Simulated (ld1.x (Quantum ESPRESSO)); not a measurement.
## Transferability test, TM potential for uranium (U)

ld1.x (Quantum ESPRESSO) 7.5 input, shortened:

```
&input
   title='U', zed=92., rel=2, dft='PBE', iswitch=3,
   config='[Rn] 5f3 6d1 7s1.75 7p0', rel_dist='average'
 /
 &inputp
   pseudotype=2, tm=.true., lloc=-1, rcloc=3.60,
   nlcc=.false.
 /
4
7S  1  0   1.75   0.00  2.85  2.85  0.0
6P  2  1   6.00   0.00  1.95  1.95  0.0
6D  3  2   1.00   0.00  4.05  4.05  0.0
5F  4  3   3.00   0.00  1.00  1.00  0.0
 &test
   configts(1)='5f3 6p6 6d1 7s1.75 7p0'
 /
```

Open shells are filled in proportion to 2j + 1 (rel_dist='average').

Energies are relative to the spin-unpolarised reference configuration 5f3 6p6 6d1 7s1.75 7p0; without spin polarisation the order of configurations can differ from experiment.

(1) Give the all-electron excitation energy and the error of the potential for: 5f3 6p6 6d1 7s2 7p0; 5f3 6p6 6d1 7s1 7p0; 5f3 6p6 6d1 7s0 7p0; 5f3 6p6 6d1 7s1 7p1; 5f3 6p6 6d2 7s1 7p0; 5f2 6p6 6d2 7s1 7p0; 5f3 6p6 6d1 7s1.5 7p0.

Levels in the configuration 5f3 6p6 6d1 7s1 7p0:

```csv
level,all-electron (eV),pseudo (eV)
5f j=5/2,-9.719,-9.610
5f j=7/2,-8.882,-8.785
6p j=1/2,-35.963,-35.887
6p j=3/2,-27.087,-27.027
6d j=3/2,-8.227,-8.197
6d j=5/2,-7.640,-7.613
7s j=1/2,-9.291,-9.282
```

Note: ghost state, extra bound levels that the all-electron valence spectrum of the same l lacks: s at -0.84 eV. A true bound ghost makes a file unfit for plane-wave use.

## Answers

(1)

```tsv
valence configuration	charge	ΔE all-electron (eV)	error AE − PS (meV)
5f3 6p6 6d1 7s2 7p0	0	-1.210	+0.5
5f3 6p6 6d1 7s1 7p0	+1	5.506	+3.6
5f3 6p6 6d1 7s0 7p0	+2	17.554	-1.8
5f3 6p6 6d1 7s1 7p1	0	1.915	-116
5f3 6p6 6d2 7s1 7p0	0	0.758	+0.5
5f2 6p6 6d2 7s1 7p0	+1	7.912	+170
5f3 6p6 6d1 7s1.5 7p0	+0.5	1.516	+0.4
```

The run behind this needed 4.1 s of wall time on one thread (processor not recorded).
